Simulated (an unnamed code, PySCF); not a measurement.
**Pb(CN)2 in two programs**

Pb(CN)2 (singlet), relaxed with PySCF 2.14.0, RKS TPSS, Pb def2-SVP with ECP60, C def2-SVP, N def2-SVP; non-relativistic Hamiltonian with scalar-relativistic core potentials where named; density fitting; no spin-orbit coupling:

```xyz
5

Pb    0.2394    1.4662    0.0000
C    -0.0184   -0.1125    1.6570
N    -0.1328   -0.8133    2.5940
C    -0.0184   -0.1125   -1.6570
N    -0.1328   -0.8133   -2.5940
```

There the HOMO–LUMO gap is 2.89 eV. 

The same geometry by the unnamed code (PBE, PAW, a periodic box with 9 Å of vacuum):

```tsv
spin-orbit coupling	gap (eV)	largest force component (eV/Å)
without	2.78	0.56
```

(1) What does the run with spin-orbit coupling give?

The spin-orbit runs use fully relativistic datasets of their own, so changes of a few hundredths of an eV needn't come from the coupling.

No frequency check is given that shows the relaxed geometry to be a minimum.

The two programs differ in functional, so their gaps don't test each other.

Results:

(1) gap (eV): 2.72, largest force component (eV/Å): 0.57. It took 14 s on 2 threads of INTEL(R) XEON(R) PLATINUM 8581C CPU @ 2.30GHz (Emerald Rapids) (shared host), peak memory 1.8 GiB.
